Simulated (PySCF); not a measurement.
Ligand exchange on a metal centre used in film growth or etching (Zn F-N(CH3)2). Isolated molecules, 0 K electronic values unless said otherwise. One relaxed conformer stands for each flexible species; it need not be the lowest.

The HOMO from two functionals at the same geometries (TPSS-D3(BJ)/def2-SVP), both in PySCF: PBE-D3(BJ)/def2-TZVP and B3LYP-D3(BJ)/def2-TZVP. B3LYP has the VWN-RPA correlation part, as in Gaussian. 

| species | PBE-D3(BJ)/def2-TZVP (eV) | B3LYP-D3(BJ)/def2-TZVP (eV) |
|---|---|---|
| 0 of 2 F replaced by N(CH3)2 ([Zn(F)2]) | -8.58 | -10.29 |
| 1 of 2 F replaced by N(CH3)2 ([Zn(F)(N(CH3)2)]) | -4.97 | -6.04 |
| 2 of 2 F replaced by N(CH3)2 | -4.50 | -5.53 |

Over these rows, drawn at random from the members with no instability flagged (it was tested for open shells, ions and some series alone), PBE minus B3LYP-D3(BJ): mean +1.27 eV, from +1.03 eV to +1.71 eV.
